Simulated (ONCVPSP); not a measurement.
# Building the ONCV potential for Np (PBEsol, scalar-relativistic).

ONCVPSP 4.0.1 was run on this input:

```
# ATOM AND REFERENCE CONFIGURATION
# atsym  z   nc   nv     iexc    psfile
  Np 93.00   13    5  -116133      upf
#
#   n    l    f
    1    0    2.00
    2    0    2.00
    2    1    6.00
    3    0    2.00
    3    1    6.00
    3    2   10.00
    4    0    2.00
    4    1    6.00
    4    2   10.00
    4    3   14.00
    5    0    2.00
    5    1    6.00
    5    2   10.00
    5    3    4.00
    6    0    2.00
    6    1    6.00
    6    2    1.00
    7    0    2.00
#
# PSEUDOPOTENTIAL AND OPTIMIZATION
# lmax
    3
#
#   l,   rc,      ep,       ncon, nbas, qcut
    0    2.10    0.00    4    9    5.80
    1    2.45    0.00    4    7    4.30
    2    3.45    0.00    3    8    4.60
    3    1.40    0.00    4    9   11.90
#
# LOCAL POTENTIAL
# lloc, lpopt,  rc(5),   dvloc0
    4    5    1.35    4.00
#
# VANDERBILT-KLEINMAN-BYLANDER PROJECTORs
# l, nproj, debl
    0    2    1.70
    1    3    0.50
    2    2    1.80
    3    2    2.00
#
# MODEL CORE CHARGE
# icmod, fcfact, rcfact
    0    0.00    0.00
#
# LOG DERIVATIVE ANALYSIS
# epsh1, epsh2, depsh
   -3.00    5.00    0.02
#
# OUTPUT GRID
# rlmax, drl
    6.00    0.01
#
# TEST CONFIGURATIONS
# ncnf
    4
# nvcnf
#   n    l    f
    5
    5    3    4.00
    6    0    2.00
    6    1    6.00
    6    2    1.00
    7    0    1.00
#
    5
    5    3    4.00
    6    0    2.00
    6    1    6.00
    6    2    1.00
    7    0    0.00
#
    5
    5    3    4.00
    6    0    2.00
    6    1    6.00
    6    2    0.00
    7    0    0.00
#
    5
    5    3    3.00
    6    0    2.00
    6    1    6.00
    6    2    2.00
    7    0    2.00
#
```

Command:

```bash
oncvpsp.x < Np.dat > Np.out
```

The program printed (shortened: citation, most of the input echo, consistency checks and plot data are left out):

```
ONCVPSP  (Optimized Norm-Conservinng Vanderbilt PSeudopotential)
scalar-relativistic version 4.0.1

#   n    l    f        energy (Ha)
    1    0    2.00    -4.3802234E+03
    2    0    2.00    -8.2242368E+02
    2    1    6.00    -6.8019679E+02
    3    0    2.00    -2.0841568E+02
    3    1    6.00    -1.6906809E+02
    3    2   10.00    -1.3562818E+02
    4    0    2.00    -5.3478754E+01
    4    1    6.00    -4.0639174E+01
    4    2   10.00    -2.7957664E+01
    4    3   14.00    -1.4583749E+01
    5    0    2.00    -1.1979228E+01
    5    1    6.00    -7.9846592E+00
    5    2   10.00    -3.8442949E+00
    5    3    4.00    -1.5765829E-01
    6    0    2.00    -1.8379327E+00
    6    1    6.00    -8.8243411E-01
    6    2    1.00    -8.4031267E-02
    7    0    2.00    -1.5938908E-01

Reference configufation results
  iterations    30
  all-electron total energy (Ha)   -2.87603508D+04

Begin loop to  construct optimized pseudo wave functions
and semi-local pseudopoentials for all angular momenta

Calculating optimized projector #   1

 for l=   0

    Fraction of norm inside rc  0.919046
    Optimizing pswf for qcut=   5.80 a_B^-1,  ecut=  16.83 Ha
    Residual kinetic energy error=  4.69D-06 Ha

    Energy error per electron        Cutoff
         Ha          eV             Ha
         0.01000     0.27211        9.67
         0.00100     0.02721       12.39
         0.00010     0.00272       14.32
         0.00001     0.00027       16.75

Calculating optimized projector #   2

 for l=   0

    Fraction of norm inside rc  0.054778
    Optimizing pswf for qcut=   5.80 a_B^-1,  ecut=  16.83 Ha
    Residual kinetic energy error=  3.05D-06 Ha

    Energy error per electron        Cutoff
         Ha          eV             Ha
         0.01000     0.27211        7.86
         0.00100     0.02721       11.27
         0.00010     0.00272       13.73
         0.00001     0.00027       16.06

WARNING wellstate: negative energy specified for n= 7 l=  1
WARNING scattering state with energy  0.25000000
WARNING will be used for the first projector

   Wellstate for l =  1  n =  7
     eigenvalue =   0.2500
     asymptotic potential =   0.7500
     half-point radius =  4.3614

   Wellstate for l =  1  n =  8
     eigenvalue =   0.7500
     asymptotic potential =   1.2500
     half-point radius =  5.8921

Calculating optimized projector #   1

 for l=   1

    Fraction of norm inside rc  0.873235
    Optimizing pswf for qcut=   4.30 a_B^-1,  ecut=   9.26 Ha
    Residual kinetic energy error=  1.17D-04 Ha

    Energy error per electron        Cutoff
         Ha          eV             Ha
         0.01000     0.27211        3.59
         0.00100     0.02721        5.45
         0.00010     0.00272        9.87
         0.00001     0.00027       23.84

Calculating optimized projector #   2

 for l=   1

    Fraction of norm inside rc  0.132818
    Optimizing pswf for qcut=   4.30 a_B^-1,  ecut=   9.26 Ha
    Residual kinetic energy error=  2.86D-04 Ha

    Energy error per electron        Cutoff
         Ha          eV             Ha
         0.01000     0.27211        3.50
         0.00100     0.02721        6.47
         0.00010     0.00272       13.48
         0.00001     0.00027       28.53

Calculating optimized projector #   3

 for l=   1

    Fraction of norm inside rc  0.099205
    Optimizing pswf for qcut=   4.30 a_B^-1,  ecut=   9.26 Ha
    Residual kinetic energy error=  3.69D-04 Ha

    Energy error per electron        Cutoff
         Ha          eV             Ha
         0.01000     0.27211        3.64
         0.00100     0.02721        7.47
         0.00010     0.00272       11.94
         0.00001     0.00027       25.49

   Wellstate for l =  2  n =  9
     eigenvalue =   1.7160
     asymptotic potential =   2.2160
     half-point radius =  6.4542

Calculating optimized projector #   1

 for l=   2

    Fraction of norm inside rc  0.642742
    Optimizing pswf for qcut=   4.60 a_B^-1,  ecut=  10.56 Ha
    Residual kinetic energy error=  1.27D-09 Ha

    Energy error per electron        Cutoff
         Ha          eV             Ha
         0.01000     0.27211        3.58
         0.00100     0.02721        5.09
         0.00010     0.00272        6.46
         0.00001     0.00027        7.57

Calculating optimized projector #   2

 for l=   2

    Fraction of norm inside rc  0.223646
    Optimizing pswf for qcut=   4.60 a_B^-1,  ecut=  10.56 Ha
    Residual kinetic energy error=  4.01D-08 Ha

    Energy error per electron        Cutoff
         Ha          eV             Ha
         0.01000     0.27211        4.76
         0.00100     0.02721        6.40
         0.00010     0.00272        7.40
         0.00001     0.00027        8.32

   Wellstate for l =  3  n =  7
     eigenvalue =   1.8423
     asymptotic potential =   2.3423
     half-point radius =  4.1959

Calculating optimized projector #   1

 for l=   3

    Fraction of norm inside rc  0.592544
    Optimizing pswf for qcut=  11.91 a_B^-1,  ecut=  70.88 Ha
    Residual kinetic energy error=  1.43D-06 Ha

    Energy error per electron        Cutoff
         Ha          eV             Ha
         0.01000     0.27211       43.65
         0.00100     0.02721       53.02
         0.00010     0.00272       60.37
         0.00001     0.00027       66.09

Calculating optimized projector #   2

 for l=   3

    Fraction of norm inside rc  0.068670
    Optimizing pswf for qcut=  11.91 a_B^-1,  ecut=  70.88 Ha
    Residual kinetic energy error=  1.37D-06 Ha

    Energy error per electron        Cutoff
         Ha          eV             Ha
         0.01000     0.27211       39.80
         0.00100     0.02721       50.84
         0.00010     0.00272       59.32
         0.00001     0.00027       65.93

Construct Vanderbilt / Kleinmman-Bylander projectors

B matrix Hermiticity error, ll=   0
   1   2    1.7145E-04

  Orthonormal projector coefficients  8.7619E+00  1.0725E+00

B matrix Hermiticity error, ll=   1
   1   2    1.2688E-04
   1   3   -1.5279E-04
   2   3    2.7282E-05

  Orthonormal projector coefficients  3.4204E+01  5.1888E+00  8.3354E-01

B matrix Hermiticity error, ll=   2
   1   2    7.3333E-05

  Orthonormal projector coefficients  3.7759E+00  3.8013E-01

B matrix Hermiticity error, ll=   3
   1   2   -3.1367E-04

  Orthonormal projector coefficients -8.5859E+00 -2.4008E+00

Pseudoatom total energy  -60.800343

Diagnostic tests using Vanderbilt-Kleinman-Bylander pseudopotentials
  1 or more projectors used as specified by nproj input data

   l    rcore       rmatch      e in        delta e   norm test  slope test

   0   2.1083346   2.1723483  -1.8379327  -0.0000009   1.0001393   1.0001369
   0   2.1083346   2.1723483  -0.1593891   0.0000061   1.0000614   1.0000127

   1   2.4631284   2.5379143  -0.8824341  -0.0000006   1.0001025   1.0001067
   1   2.4631284   2.5379143   0.2500000   0.0000054   1.0002199   1.0002199
   1   2.4631284   2.5379143   0.7500000   0.0000128   1.0002122   1.0002122

   2   3.4639526   3.5691257  -0.0840313  -0.0000004   1.0000185   1.0000168
   2   3.4639526   3.5691257   1.7159687   0.0000102   1.0001074   1.0001074

   3   1.4037083   1.4463279  -0.1576583   0.0000176   1.0001796   1.0001443
   3   1.4037083   1.4463279   1.8423417  -0.0000087   1.0005165   1.0005165

 Testing for bound ghosts
   n   l    E NL Schr. Eq   E Basis Diag.   E Cutoff

   1   0       -1.837934       -1.837932     78.87
       0                       -0.216028     78.87  WARNING - GHOST(-)
   2   0       -0.159383       -0.125052     78.87

   2   1       -0.882435       -0.882424     50.09

   3   2       -0.084032       -0.083546     28.70

   4   3       -0.157641       -0.150798    250.29

 Testing for highly-localized positive-energy ghosts
       l    <radius>/rc     E Basis Diag.   E Cutoff

       1        0.424315        7.585111     50.09  WARNING - GHOST(+)

       1        0.586945       51.443511     50.09  WARNING - GHOST(+)

Test configuration 0

   n   l     f        eae           eps        diff
   1   0  2.0000-4380.22343445
   2   0  2.0000 -822.42367676
   2   1  6.0000 -680.19679426
   3   0  2.0000 -208.41567901
   3   1  6.0000 -169.06808732
   3   2 10.0000 -135.62817588
   4   0  2.0000  -53.47875382
   4   1  6.0000  -40.63917372
   4   2 10.0000  -27.95766433
   4   3 14.0000  -14.58374855
   5   0  2.0000  -11.97922751
   5   1  6.0000   -7.98465919
   5   2 10.0000   -3.84429489
   5   3  4.0000   -0.15765829   -0.15764065    1.76D-05
   6   0  2.0000   -1.83793266   -1.83793352   -8.64D-07
   6   1  6.0000   -0.88243411   -0.88243471   -5.95D-07
   6   2  1.0000   -0.08403127   -0.08403168   -4.17D-07
   7   0  2.0000   -0.15938908   -0.15938300    6.08D-06

    Total energies and differences
      AE_ref= -2.87603508D+04  AE_tst= -2.87603508D+04  dif=  0.00D+00
      PS_ref= -6.08003427D+01  PS_tst= -6.08003427D+01  dif=  7.82D-14
      PSP excitation error= -7.82D-14

Test configuration 1

   n   l     f        eae           eps        diff
   1   0  2.0000-4380.45150609
   2   0  2.0000 -822.65076397
   2   1  6.0000 -680.42389962
   3   0  2.0000 -208.64238990
   3   1  6.0000 -169.29479947
   3   2 10.0000 -135.85486769
   4   0  2.0000  -53.70556320
   4   1  6.0000  -40.86598677
   4   2 10.0000  -28.18445973
   4   3 14.0000  -14.81050286
   5   0  2.0000  -12.20596883
   5   1  6.0000   -8.21144347
   5   2 10.0000   -4.07114258
   5   3  4.0000   -0.38415181   -0.38429122   -1.39D-04
   6   0  2.0000   -2.06568597   -2.06573856   -5.26D-05
   6   1  6.0000   -1.10995765   -1.10985338    1.04D-04
   6   2  1.0000   -0.29140359   -0.29133526    6.83D-05
   7   0  1.0000   -0.34834397   -0.34834721   -3.23D-06

    Total energies and differences
      AE_ref= -2.87603508D+04  AE_tst= -2.87600988D+04  dif=  2.52D-01
      PS_ref= -6.08003427D+01  PS_tst= -6.05482450D+01  dif=  2.52D-01
      PSP excitation error= -1.45D-04

Test configuration 2

   n   l     f        eae           eps        diff
   1   0  2.0000-4380.71503565
   2   0  2.0000 -822.91289968
   2   1  6.0000 -680.68605926
   3   0  2.0000 -208.90384958
   3   1  6.0000 -169.55625761
   3   2 10.0000 -136.11631680
   4   0  2.0000  -53.96711606
   4   1  6.0000  -41.12753801
   4   2 10.0000  -28.44598256
   4   3 14.0000  -15.07195567
   5   0  2.0000  -12.46728797
   5   1  6.0000   -8.47279341
   5   2 10.0000   -4.33255158
   5   3  4.0000   -0.64415242   -0.64444066   -2.88D-04
   6   0  2.0000   -2.32786386   -2.32794962   -8.58D-05
   6   1  6.0000   -1.37023174   -1.36997440    2.57D-04
   6   2  1.0000   -0.52517320   -0.52501155    1.62D-04

    Total energies and differences
      AE_ref= -2.87603508D+04  AE_tst= -2.87596491D+04  dif=  7.02D-01
      PS_ref= -6.08003427D+01  PS_tst= -6.00983166D+01  dif=  7.02D-01
      PSP excitation error= -3.80D-04

Test configuration 3

psatom: WARNING lschvkbb convergence error n,l,iter=   3   2   4
ea(ii),et,emin,emax -9.142036E-02 -1.005624E-01 -1.005624E-01 -1.005624E-01
run_config: WARNING for fully non-local PS atom, stg. 1
 WARNING no output for configuration 4

Test configuration 4

psatom: WARNING lschvkbb convergence error n,l,iter=   2   0  10
ea(ii),et,emin,emax -1.618235E-01 -1.780058E-01 -1.780058E-01 -1.780058E-01
run_config: WARNING for fully non-local PS atom, stg. 1
 WARNING no output for configuration 5
```

Note: ghosts flagged at negative energy: s at -5.9 eV; GHOST(+) flagged for p at 206.4 eV. A true bound ghost makes a file unfit for plane-wave use.

The run took about 9.4 s on one core of a shared server CPU.
